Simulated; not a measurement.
Results of a calculation; reference values are marked as such.
All-electron atom: Cf31+ in [Kr] 4d10 4f14 5s2 5p5.

Code: a radial shooting solver on a logarithmic mesh with Libxc functionals. Model: scalar-relativistic Kohn-Sham, PBE, spin-polarised, spherical densities, finite nucleus; open shells are filled with parallel spins first (spin-orbit coupling, left out, can overturn this in heavy ions); Fermi nuclear charge, rms radius 5.84 fm (estimated from 0.836 A^(1/3) + 0.57 fm).

Energy parts (Ry):
total: -64992.9278
kinetic: 78731.4286
electron-nucleus: -161977.0453
Hartree: 19238.4363
exchange-correlation: -985.7474

Orbitals (lengths in bohr, moments of r in powers of bohr):
orbital,occ.,eigenvalue (Ry),<r^2>
1s up,1,-10025.92,0.0002180
1s down,1,-10025.89,0.0002180
2s up,1,-1976.225,0.003226
2s down,1,-1976.210,0.003226
2p up,3,-1616.132,0.002990
2p down,3,-1616.109,0.002990
3s up,1,-557.8740,0.02065
3s down,1,-557.8558,0.02065
3p up,3,-459.2567,0.02271
3p down,3,-459.2370,0.02271
3d up,5,-381.9832,0.01900
3d down,5,-381.9640,0.01900
4s up,1,-194.0045,0.09296
4s down,1,-193.9741,0.09295
4p up,3,-161.5685,0.1097
4p down,3,-161.5363,0.1097
4d up,5,-131.9371,0.1173
4d down,5,-131.9009,0.1172
4f up,7,-101.8346,0.1089
4f down,7,-101.7971,0.1088
5s up,1,-89.08940,0.3423
5s down,1,-88.91992,0.3420
5p up,3,-77.39386,0.4096
5p down,2,-77.21302,0.4097

The highest occupied level is 5p down at -1050.5 eV. The density falls to 0.001 e/bohr^3 at r = 1.37 bohr. For comparison, the ionisation energy in NIST's Atomic Spectra Database is 1050 eV (theoretical). In exact Kohn-Sham theory the highest level is minus the ionisation energy, but local and semilocal functionals leave it too shallow, through self-interaction and a potential that decays too fast; potentials with the right tail come closer. Spin moment in Bohr magnetons: 1. The electron density at the nucleus is 1.149e+07 e/bohr^3 (large components only). The spin density at the nucleus is -41.29 e/bohr^3 (1s -20.34, 2s 6.97, 3s 7.95, 4s 3.74, 5s -39.61). Summed over all electrons, <r^2> = 6.666 bohr^2, which gives a Langevin (diamagnetic) susceptibility term of -5.28 x 10^-6 cm^3/mol.

The calculation behind this needed 0.26 s on one thread (processor not recorded).
